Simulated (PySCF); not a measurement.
A side-by-side comparison of computed properties.

First species: CH6AsFGe.
Geometry (PBE0-D3(BJ)/def2-SVP, Å), atoms numbered from 1 in this order:
```
atom  x, y, z in Å
F1    -1.0015   -1.6760    1.0777
C2    -1.2701   -0.8349    0.0211
Ge3   -0.2425    0.8383    0.2466
As4    2.1212    0.3541    0.4570
H5    -2.3540   -0.6294   -0.0118
H6    -0.9859   -1.3329   -0.9214
H7    -0.7181    1.5471    1.5289
H8    -0.4913    1.7577   -0.9671
H9     1.7969   -0.9271    1.2192
H10    2.1304   -0.3828   -0.8807
```

Second species: MnO3F (singlet state).
SMILES: `[O]=[Mn](=[O])(=[O])[F]`

Levels: CAM-B3LYP/def2-SVPD for dipole moment, HOMO energy, LUMO energy, HOMO–LUMO gap, static isotropic polarisability and electronic spatial extent ⟨r²⟩ about the centre of nuclear charge; TDDFT CAM-B3LYP/def2-SVPD for lowest singlet excitation; TDA CAM-B3LYP/def2-SVPD for lowest triplet excitation (Tamm–Dancoff). Geometries: PBE0-D3(BJ)/def2-SVP. Each species is one conformer at its optimised geometry, gas phase, non-relativistic unless stated; the electronic structure was computed with PySCF and density fitting.

The conformers computed, where there is a choice (atom-mapped SMILES and torsion angles):
- `[F:1][CH2:2][GeH2:3][AsH2:4]`: F1–C2–Ge3–As4 56°, H–As4–Ge3–C2 -35°, H–As4–Ge3–C2 57°

Task: Which of the two has the higher static isotropic polarisability, and by how much?

Result: The first: 80.0 au against 41.0 au, a difference of 39.0 au.

Task: Which of the two has the higher HOMO energy, and by how much?

Result: The first: -8.67 eV against -11.99 eV, a difference of 3.32 eV.

Task: Which has the higher S1 energy?

Result: The first: 6.42 eV against 2.38 eV, a difference of 4.04 eV.

Task: Which has the higher ⟨r²⟩?

Result: The first: 951 bohr² against 375 bohr², a difference of 576 bohr².

Task: Which has the higher dipole moment?

Result: The first: 1.64 D against 0.50 D, a difference of 1.14 D.

Task: Which has the higher LUMO energy?

Result: The first: 0.65 eV against -4.75 eV, a difference of 5.40 eV.

Task: Which of the two has the higher HOMO–LUMO gap, and by how much?

Result: The first: 9.32 eV against 7.24 eV, a difference of 2.08 eV.

Task: Which of the two has the higher T1 energy, and by how much?

Result: The first: 5.34 eV against 1.93 eV, a difference of 3.41 eV.

On the first: The polarisability is 11.86 Å³ as a volume (1 au = 0.148185 Å³), or 0.93 au for each of the 86 electrons. No computed singlet falls in the visible range (750 to 380 nm, 1.65 to 3.26 eV); S1 lies 3.16 eV above its blue end. The calculation is non-relativistic and has no spin–orbit coupling, an omission that weighs most on arsenic and germanium.

On the second: The polarisability is 6.07 Å³ as a volume (1 au = 0.148185 Å³), or 0.71 au for each of the 58 electrons. S1 lies 4.86 eV below the HOMO–LUMO gap.

Timing: of two timed runs behind this (TDDFT CAM-B3LYP/def2-SVPD; inputs of 5 to 10 atoms), the shorter needed 11 s of wall time and the longer 44 s, on one thread (processor not recorded).
